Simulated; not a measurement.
Values are calculated unless marked as measured or tabulated.
The arsenic ion As+, configuration [Ar] 3d10 4s2 4p2.

Code: a radial shooting solver on a logarithmic mesh with Libxc functionals. Model: Dirac Kohn-Sham, PBE, spin-unpolarised, spherical densities, finite nucleus; open shells fill j = l - 1/2 first; Fermi nuclear charge, rms radius 4.0968 fm.

Energy parts (eV):
| part | energy |
|---|---|
| total | -61513.869 |
| kinetic | 62902.263 |
| electron-nucleus | -148187.967 |
| Hartree | 26042.431 |
| exchange-correlation | -2270.596 |

Orbitals (lengths in bohr, moments of r in powers of bohr; <r^-3> diverges for s and p1/2):
| orbital | occ. | eigenvalue (eV) | <r^-3> | <r^2> | small-component weight |
|---|---|---|---|---|---|
| 1s1/2 | 2 | -11725.33 | - | 0.002786 | 1.43e-02 |
| 2s1/2 | 2 | -1495.720 | - | 0.04842 | 2.78e-03 |
| 2p1/2 | 2 | -1337.336 | - | 0.03746 | 2.77e-03 |
| 2p3/2 | 4 | -1300.772 | 1064 | 0.03893 | 2.72e-03 |
| 3s1/2 | 2 | -199.8243 | - | 0.4124 | 6.49e-04 |
| 3p1/2 | 2 | -146.6134 | - | 0.4374 | 5.98e-04 |
| 3p3/2 | 4 | -141.5902 | 147.4 | 0.4526 | 5.82e-04 |
| 3d3/2 | 4 | -50.6440 | 17.29 | 0.5753 | 4.56e-04 |
| 3d5/2 | 6 | -49.9147 | 16.77 | 0.5834 | 4.51e-04 |
| 4s1/2 | 2 | -23.2446 | - | 4.031 | 8.54e-05 |
| 4p1/2 | 2 | -13.4774 | - | 6.097 | 5.76e-05 |
| 4p3/2 | 0 | -13.1446 | 9.824 | 6.299 | 5.59e-05 |

The highest occupied level is 4p1/2 at -13.477 eV. Summed over all electrons, <r^2> = 29.90 bohr^2, which gives a Langevin (diamagnetic) susceptibility term of -23.7 x 10^-6 cm^3/mol. The density falls to 0.001 e/bohr^3 at r = 3.94 bohr. The electron density at the nucleus is 3.557e+04 e/bohr^3. For comparison, the ionisation energy in NIST's Atomic Spectra Database is 18.589 eV (measured). In exact Kohn-Sham theory the highest level is minus the ionisation energy, but local and semilocal functionals leave it too shallow, through self-interaction and a potential that decays too fast; potentials with the right tail come closer.

Beside tabulated values, note that spin-unpolarised runs miss the spin-polarisation part of the exchange energy of open shells.

The calculation behind this needed 0.11 s of wall time on one thread (processor not recorded).
